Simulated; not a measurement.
Cr2+, configuration [Ar] 3d3.5 4f0.5 (fractional occupations, a model configuration).

All-electron calculation, non-relativistic Kohn-Sham, TPSS, spin-polarised, spherical densities, point nucleus; open shells are filled with parallel spins first; meta-GGA in the generalised Kohn-Sham scheme. Program: a radial shooting solver on a logarithmic mesh with Libxc functionals.

Energy parts (eV):
part                      energy
total                 -28386.823
kinetic                28364.226
electron-nucleus      -66861.317
Hartree                11414.997
exchange-correlation   -1304.730

Orbitals (lengths in bohr, moments of r in powers of bohr; r(90%) holds 90 % of the orbital's charge):
orbital  occ.  eigenvalue (eV)     <r^2>  r(90%)
1s up       1        -5874.431  0.005519   0.114
1s down     1        -5874.448  0.005519   0.114
2s up       1        -688.9464    0.1033   0.459
2s down     1        -687.5158    0.1030   0.458
2p up       3        -588.2634   0.08390   0.428
2p down     3        -587.1247   0.08356   0.427
3s up       1        -102.1829    0.9328    1.34
3s down     1         -98.2193    0.9377    1.35
3p up       3         -74.0066     1.057    1.46
3p down     3         -70.0181     1.070    1.47
3d up     3.5         -29.6960     1.642    1.92
3d down     0         -25.9364     1.789    2.02
4f up     0.5          -5.5870     47.26    9.32

The highest occupied level is 4f up at -5.587 eV. The configuration is held as typed, so some empty levels lie below it. The spin density at the nucleus is -0.782 e/bohr^3 (1s -0.017, 2s -1.151, 3s 0.387), a Fermi contact field of -41 T. The electron density at the nucleus is 9322 e/bohr^3.

Cost: the run behind this needed 0.25 s of wall time on one thread (processor not recorded).
